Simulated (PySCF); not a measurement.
## Two-component Hartree-Fock for No⁷⁸⁺ (nobelium, charge +78)

Start: [Ar] 3d6; 3d3/2 filled at m_j = -3/2, -1/2, +1/2, +3/2; 3d5/2 filled at m_j = +3/2, +5/2. Calculated with PySCF 2.14 in an even-tempered Gaussian basis (15 s from 31 bohr⁻², ratio 2.8; 13 p from 41 bohr⁻², ratio 2.8; 8 d from 41 bohr⁻², ratio 2.8; 3 f from 140 bohr⁻², ratio 3): generalised Hartree-Fock with the X2C-1e Hamiltonian and a Gaussian nucleus; one run each with spin-orbit coupling (SO) switched off, then screened by Boettger's factors.

```tsv
spinor shell	electrons	ε, spin-free (eV)	ε, screened SO (eV)	weight of nominal j (screened SO)	rms radius, screened SO (bohr)
1s1/2	2	-156608.4	-156445.0	1.000	0.0129
2s1/2	2	-35636.2	-35578.9	1.000	0.0523
2p1/2	2	-29733.6	-34669.3	1.000	0.0433
2p3/2	4	-29733.6	-28117.2	1.000	0.0540
3s1/2	2	-13395.9	-13378.2	1.000	0.131
3p1/2	2	-11725.5	-13008.4	1.000	0.123
3p3/2	4	-11725.5	-11287.6	1.000	0.143
3d3/2	4	-10623.8	-10803.7	0.999	0.121
3d5/2	2	-10623.8	-10476.3	0.999	0.126
```

```tsv
quantity	spin-free	screened SO
E (hartree)	-29655.94582	-29843.64413
M_J	4	4
⟨J²⟩	20.000	20.001
⟨L²⟩	6.000	14.209
⟨S²⟩	6.000	2.795
```

Each row is a mean over spinors that exchange with the open shell spreads, by up to 55.098 eV (3p3/2).

Breit and QED terms are absent; they matter most for the inner s and p1/2 levels.

Densities and radii are taken from the X2C orbitals without a picture-change correction, which distorts them close to the nucleus.

Without spin-orbit coupling the j labels of p, d and f shells carry no meaning; the spin-free column gives the mean over the occupied spinors of each nl shell.

Timing: of two timed runs behind this, the shorter took 6.4 s of wall time and the longer 14 s, on one thread of Arm Neoverse V1. The hosts were shared with other jobs. Work shared with other runs, such as the integrals, isn't counted.
